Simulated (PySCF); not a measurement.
A species of formula C6H15PSSi has this rotational fingerprint, computed with PBE0/pcSseg-1 in PySCF (dipole) on a GFN2-xTB geometry, gas phase:

* Rotational constants: A = 1589, B = 697.0, C = 671.2 MHz
* Dipole components: |μa| = 0.58 D, |μb| = 3.47 D, |μc| = 2.13 D
* Inertial defect: -290.21 u·Å²
* κ: -0.94

**Question.** Which structure is it? (One computed conformer of each.)
A. `[CH3:1][SiH:2]([CH3:3])[P:4]1[CH2:5][CH2:6][S:7][CH2:8][CH2:9]1` with C1–Si2–P4–C5 170°, Si2–P4–C5–C6 -165°, P4–C5–C6–S7 72°, C5–C6–S7–C8 -62°, C6–S7–C8–C9 62°
B. `[CH3:1][Si:2]1([CH3:3])[CH2:4][CH2:5][PH:6](=[S:7])[CH2:8][CH2:9]1` with C1–Si2–C4–C5 -69°, Si2–C4–C5–P6 -58°, C4–C5–P6–S7 -171°, C5–P6–C8–C9 -60°
C. `[CH3:1][CH2:2][P:3]1(=[S:4])[CH2:5][CH2:6][SiH2:7][CH2:8][CH2:9]1` with C1–C2–P3–S4 -55°, C2–P3–C5–C6 176°, P3–C5–C6–Si7 -63°, C5–C6–Si7–C8 52°, C6–Si7–C8–C9 -52°

**Answer.** C. It is CCP1(=S)CC[SiH2]CC1, a near-prolate asymmetric top, point group C1. The candidates at the same level (rigid rotor, commonest isotopes):

```
                SMILES  A (MHz)  B (MHz)  C (MHz)  μa (D)  μb (D)  μc (D)  Δ (u·Å²)  point group                        rotor
   CCP1(=S)CC[SiH2]CC1     1589    697.0    671.2    0.58    3.47    2.13   -290.21           C1  near-prolate asymmetric top
     C[SiH](C)P1CCSCC1     2029    551.0    471.5    1.61    0.00    0.07    -94.36           Cs               asymmetric top
C[Si]1(C)CC[PH](=S)CC1     2089    541.7    515.3    5.55    0.00    0.47   -194.27           Cs  near-prolate asymmetric top
```

`C[SiH](C)P1CCSCC1` has C 30 % too low; `C[Si]1(C)CC[PH](=S)CC1` has A 31 % too high. No structure here is proved a minimum.

Cost: 3 timed runs behind this (PBE0/pcSseg-1 NMR shielding; inputs of 24 atoms) took 54 s to 2.8 min of wall time each, on one thread of Arm Neoverse V2 (where recorded). Some hosts were shared with other jobs, which can slow a run.
